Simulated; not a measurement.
Results of a calculation; reference values are marked as such.
Question: Isoelectronic series with 42 electrons, each ion in its NIST ground configuration. Code: a radial shooting solver on a logarithmic mesh with Libxc functionals. Model: Dirac Kohn-Sham, PBEsol, spin-unpolarised, spherical densities, point nucleus; open shells fill j = l - 1/2 first. Total energies (hartree) and mean radii <r> (bohr):

ion,configuration,E (hartree),4d5/2,4d3/2,4p3/2
Mo,[Kr] 4d5 5s1,-4047.03455,2.021,1.988,1.249
Sn8+,[Kr] 4d6,-6157.17234,0.9601,0.9520,0.8556
Dy24+,[Kr] 4d6,-11912.0953,0.5299,0.5234,0.5222
W32+,[Kr] 4d6,-15618.3817,0.4369,0.4303,0.4375
Pb40+,[Kr] 4d6,-19938.4008,0.3721,0.3652,0.3761
Th48+,[Kr] 4d6,-24940.3292,0.3242,0.3170,0.3293
Cf56+,[Kr] 4d6,-30722.2880,0.2871,0.2795,0.2925
Sg64+,[Kr] 4d6,-37434.0828,0.2576,0.2496,0.2627

Estimate the row of Ce16+ ([Kr] 4d6).

Answer: E (hartree) -8770.3764; 4d5/2 0.6774; 4d3/2 0.6707; 4p3/2 0.6476.

Timing: 9 timed runs behind this took 0.12 to 0.14 s of wall time each (median 0.12 s), on one thread (processor not recorded).
